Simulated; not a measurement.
Molecule: BiF2, net charge 1, singlet state. SMILES: [F][Bi+][F]
Geometry from a B3LYP-D3(BJ)/def2-TZVP optimisation:
```xyz
3

Bi     0.2024     0.0919     0.0717
F     -1.0953     0.6639    -1.2684
F     -0.7714    -1.5116     0.6075
```
Charge +1, spin multiplicity 1.

Property: vertical triplet-singlet gap (E(triplet) - E(singlet); each state is the SCF solution reached for its spin; the UHF <S^2> is 2.10 for the triplet (pure: 2.00); for the triplet the Hartree-Fock reference is unstable and T1 is 0.028), in kJ/mol. Frozen core in correlated methods unless marked; unrestricted references for open shells; no spin-orbit coupling. The frozen core is the preceding noble-gas configuration, with the filled d and f shells of earlier blocks. Past Kr the def2 sets carry scalar-relativistic core potentials. 

```csv
level,program,vertical triplet-singlet gap (kJ/mol)
RI-HF/def2-TZVPPD,unnamed code,361.8
B3LYP/def2-TZVPD,unnamed code,416.3
BHLYP/def2-TZVPD,unnamed code,415.9
CAM-B3LYP/def2-TZVPD,unnamed code,(withheld)
B2PLYP/def2-TZVPD,unnamed code,433.3
RI-MP2/def2-QZVPPD,unnamed code,(withheld)
```

Question: Complete the blanks.

Answer: 
- CAM-B3LYP/def2-TZVPD, vertical triplet-singlet gap (kJ/mol): 422.6
- RI-MP2/def2-QZVPPD, vertical triplet-singlet gap (kJ/mol): 532.7
